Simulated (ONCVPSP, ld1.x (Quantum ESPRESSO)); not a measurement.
## Pseudopotentials across the periodic table

Generated with ld1.x 7.5 (TM, RRKJ, ultrasoft, PAW), atompaw 4.2 or ONCVPSP 4.0.1. The cutoff is in Ry: for ld1.x and atompaw files where the sum of valence levels is converged to 10 mRy in a Bessel basis, for ONCV files where the hardest occupied wave has 1 mHa per electron of residual kinetic energy. The error is the largest all-electron minus pseudo excitation energy over each file’s own four to seven test configurations (ionisations up to +4, promotions, holes and added fractions of an electron), all of which were solved. The labels leave out finer settings (local radius, basis sizes, second energies), which also bear on the numbers. Spin-polarised tests are not counted. The rows are a selection from randomly drawn settings: files with unsolved tests, undetermined cutoffs or missed reference levels are left out.

A true bound ghost makes a file unfit for plane-wave use even where its test errors are small: the radial tests pick states by their node count and pass the ghost by.

| element | potential | cutoff (Ry) | largest error (meV) | bound ghosts |
| --- | --- | --- | --- | --- |
| Rb | ONCV, PBE, scalar-relativistic, rc 1.85/2.00/1.95 (spd), local smoothed, core correction no, reference 4s2 4p6, qcut 5.2/6.5/4.2, projectors 2/1/1 | 24 | +5.0 | none |
| Sr | TM, BP86, scalar-relativistic, rc 3.55/3.55/4.05 (spd), local smoothed, core correction yes, reference 4d0.5 5s1.5 5p0 | 8 | -19 | none |
| Mo | ONCV, PBE, scalar-relativistic, rc 2.10/2.35/2.50 (spd), local smoothed, core correction no, reference 4d4.5, qcut 2.6/3.6/5, projectors 2/2/2 | 21 | +197 | p |
| Cd | ONCV, LDA (Perdew-Zunger), scalar-relativistic, rc 1.30/1.50/1.10 (spd), local smoothed, core correction no, reference 4s2 4p6 4d10 5s2, qcut 9.7/9.1/9.5, projectors 2/2/2 | 76 | -8.1 | none |
| Te | ONCV, PBE, fully relativistic, rc 1.90/2.05/2.10 (spd), local smoothed, core correction yes, reference 5s1.75 5p4.25, qcut 3.1/4.7/4.4, projectors 2/2/2 | 65 | +2.3 | none |
| Dy | ONCV, PBEsol, scalar-relativistic, rc 1.95/2.05/3.00 (spd), local smoothed, core correction yes, reference 5s2 5p6 5d1 6s1, qcut 5.8/6/6.1, projectors 2/2/2 | 27 | -96 | none |
| At | ONCV, LDA (Perdew-Zunger), scalar-relativistic, rc 1.80/1.30/1.90 (spd), local smoothed, core correction yes, reference 5p6 5d10 6s2 6p3, qcut 3.4/11.1/9.4, projectors 2/2/1 | 86 | -203 | s |
| Cf | ONCV, LDA (Perdew-Wang 92), scalar-relativistic, rc 2.25/1.55/3.85/1.60 (spdf), local smoothed, core correction yes, reference 5f9 6s2 6p6 6d1 7s2, qcut 6.6/4.3/4.8/12.2, projectors 2/2/2/1 | 105 | -182 | none |

Task: Fill in the row for Re: ONCV, PBE, scalar-relativistic, rc 1.85/1.15/2.40 (spd), local smoothed, core correction yes, reference 5s2 5p6 5d5 6s1.5, qcut 7.2/7.7/5.5, projectors 3/2/1.

Result: cutoff 86 Ry, largest error -16 meV, bound ghosts: none.

Task: Fill in the row for Ce: ONCV, PBE, scalar-relativistic, rc 2.90/2.55/3.45/1.70 (spdf), local f, core correction yes, reference 4f1 5s2 5p6 5d1.5 6s1.5, qcut 4.8/6.5/5.2/8.4, projectors 2/2/2/0.

Result: cutoff 68 Ry, largest error -29 meV, bound ghosts: p.

Run times: 10 timed runs behind this took 2.5 to 6.3 s of wall time each (median 5 s), on one thread (processor not recorded).
